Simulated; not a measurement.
Values are calculated unless marked as measured or tabulated.
Fr II, configuration [Rn].

Level of theory: Dirac Kohn-Sham, PBE, spin-unpolarised, spherical densities, finite nucleus; Fermi nuclear charge, rms radius 5.6951 fm (a radial shooting solver on a logarithmic mesh with Libxc functionals).

Energy parts (hartree):
| part | energy |
|---|---|
| total | -24318.2418 |
| kinetic | 28950.0179 |
| electron-nucleus | -62039.5652 |
| Hartree | 9204.0451 |
| exchange-correlation | -432.7396 |

Orbitals (lengths in bohr, moments of r in powers of bohr; r(max) is where P^2 peaks; r(90%) holds 90 % of the orbital's charge):
1s1/2: occ. 2; eigenvalue (hartree) -3715.575; r(max) 0.008954; r(90%) 0.0273; <r^4> 2.628e-07
2s1/2: occ. 2; eigenvalue (hartree) -679.2517; r(max) 0.05277; r(90%) 0.0969; <r^4> 0.00003665
2p1/2: occ. 2; eigenvalue (hartree) -654.2101; r(max) 0.03816; r(90%) 0.0843; <r^4> 0.00002126
2p3/2: occ. 4; eigenvalue (hartree) -547.3156; r(max) 0.04646; r(90%) 0.0969; <r^4> 0.00003694
3s1/2: occ. 2; eigenvalue (hartree) -167.6657; r(max) 0.1486; r(90%) 0.236; <r^4> 0.001311
3p1/2: occ. 2; eigenvalue (hartree) -156.2035; r(max) 0.1380; r(90%) 0.227; <r^4> 0.001122
3p3/2: occ. 4; eigenvalue (hartree) -131.9491; r(max) 0.1546; r(90%) 0.251; <r^4> 0.001681
3d3/2: occ. 4; eigenvalue (hartree) -113.2624; r(max) 0.1195; r(90%) 0.226; <r^4> 0.001082
3d5/2: occ. 6; eigenvalue (hartree) -108.2074; r(max) 0.1239; r(90%) 0.233; <r^4> 0.001218
4s1/2: occ. 2; eigenvalue (hartree) -40.69822; r(max) 0.3322; r(90%) 0.502; <r^4> 0.02757
4p1/2: occ. 2; eigenvalue (hartree) -35.60769; r(max) 0.3288; r(90%) 0.507; <r^4> 0.02852
4p3/2: occ. 4; eigenvalue (hartree) -29.47234; r(max) 0.3617; r(90%) 0.557; <r^4> 0.04155
4d3/2: occ. 4; eigenvalue (hartree) -21.21595; r(max) 0.3509; r(90%) 0.572; <r^4> 0.04555
4d5/2: occ. 6; eigenvalue (hartree) -20.07422; r(max) 0.3606; r(90%) 0.587; <r^4> 0.05074
4f5/2: occ. 6; eigenvalue (hartree) -9.28201; r(max) 0.3122; r(90%) 0.618; <r^4> 0.06264
4f7/2: occ. 8; eigenvalue (hartree) -9.00202; r(max) 0.3165; r(90%) 0.626; <r^4> 0.06618
5s1/2: occ. 2; eigenvalue (hartree) -8.29773; r(max) 0.7053; r(90%) 1.06; <r^4> 0.5632
5p1/2: occ. 2; eigenvalue (hartree) -6.42656; r(max) 0.7314; r(90%) 1.13; <r^4> 0.7095
5p3/2: occ. 4; eigenvalue (hartree) -5.11267; r(max) 0.8045; r(90%) 1.25; <r^4> 1.059
5d3/2: occ. 4; eigenvalue (hartree) -2.40715; r(max) 0.8933; r(90%) 1.50; <r^4> 2.185
5d5/2: occ. 6; eigenvalue (hartree) -2.22474; r(max) 0.9193; r(90%) 1.55; <r^4> 2.493
6s1/2: occ. 2; eigenvalue (hartree) -1.23047; r(max) 1.583; r(90%) 2.53; <r^4> 17.96
6p1/2: occ. 2; eigenvalue (hartree) -0.76388; r(max) 1.779; r(90%) 2.98; <r^4> 34.35
6p3/2: occ. 4; eigenvalue (hartree) -0.59450; r(max) 2.004; r(90%) 3.40; <r^4> 57.92

The highest occupied level is 6p3/2 at -16.177 eV. For comparison, the ionisation energy in NIST's Atomic Spectra Database is 22 eV (semi-empirical). In exact Kohn-Sham theory the highest level is minus the ionisation energy, but local and semilocal functionals leave it too shallow, through self-interaction and a potential that decays too fast; potentials with the right tail come closer. The density falls to 0.001 e/bohr^3 at r = 4.22 bohr. The electron density at the nucleus is 4.087e+06 e/bohr^3. Summed over all electrons, <r^2> = 65.38 bohr^2, which gives a Langevin (diamagnetic) susceptibility term of -51.8 x 10^-6 cm^3/mol.

Cost: the run behind this took 0.15 s of wall time on one thread (processor not recorded).
